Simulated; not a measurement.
All-electron atom: the mercury ion Hg+ in [Kr] 4d10 4f14 5s2 5p5.5 5d10 6s1 7s0.5 (fractional occupations, a model configuration). Method: Dirac Kohn-Sham, PBE, spin-unpolarised, spherical densities, point nucleus; open shells fill j = l - 1/2 first; computed with a radial shooting solver on a logarithmic mesh with Libxc functionals.

Unscreened Slater integrals over Kohn-Sham orbitals (eV). Large and small components are both included.

integral,value
"F0(7s1/2,7s1/2)",3.9130
"F0(7s1/2,6s1/2)",4.8873
"G0(7s1/2,6s1/2)",0.24816
"F0(7s1/2,5d5/2)",5.0977
"G2(7s1/2,5d5/2)",0.25156
"F0(7s1/2,5d3/2)",5.1088
"G2(7s1/2,5d3/2)",0.23884
"F0(6s1/2,6s1/2)",10.155
"F0(6s1/2,5d5/2)",11.975
"G2(6s1/2,5d5/2)",2.8751
"F0(6s1/2,5d3/2)",12.064
"G2(6s1/2,5d3/2)",2.6341
"F0(5d5/2,5d5/2)",16.957
"F2(5d5/2,5d5/2)",8.7521
"F4(5d5/2,5d5/2)",5.7881
"F0(5d5/2,5d3/2)",17.269
"F2(5d5/2,5d3/2)",8.9134
"G2(5d5/2,5d3/2)",8.9000
"G4(5d5/2,5d3/2)",5.8916
"F0(5d3/2,5d3/2)",17.601
"F2(5d3/2,5d3/2)",9.1024

The run behind this took 0.26 s on one thread of Arm Neoverse N1. The host was shared with other jobs.
